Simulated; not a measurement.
The livermorium ion Lv+ is in [Rn] 5f14 6d10 7s2 7p3. Method: scalar-relativistic Kohn-Sham, LDA (Slater exchange, Perdew-Wang correlation), spin-polarised, spherical densities, finite nucleus; Fermi nuclear charge, rms radius of each element as measured or else 0.836 A^(1/3) + 0.57 fm; computed with a radial shooting solver on a logarithmic mesh with Libxc functionals. Open shells are filled with parallel spins first. One electron is removed from 7p, 6d, 6p, 7s in turn, with full relaxation. Which removal costs least, and what does each cost?

Answer. 7p 16.659 eV; 7s 33.536 eV; 6d 40.265 eV; 6p 109.64 eV. The 7p electron leaves first.

Cost: 5 timed runs behind this took 0.39 to 0.4 s of wall time each (median 0.4 s), on one thread (processor not recorded).
